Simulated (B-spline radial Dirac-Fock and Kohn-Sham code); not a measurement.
Level of theory: Dirac-Fock (average of configuration) total-energy differences with a finite nucleus, the Breit interaction including its frequency dependence, and self-energy and vacuum-polarisation corrections; a B-spline atomic structure program. Free atoms and ions in their tabulated ground configurations, energies from the vacuum level.

Question: Order these levels by binding energy, lowest first.
A. Re⁺ 6s
B. Rh 4d
C. Es⁺ 7s
D. Ho⁺ 4f
E. Np⁺ 7s
F. Cu 3d5/2

Answer: F (7.42 eV), B (9.10 eV), E (11.10 eV), C (11.38 eV), D (12.73 eV), A (14.64 eV).

Values without a named source are computed, but for edge energies of neutral atoms, which are taken from tables.
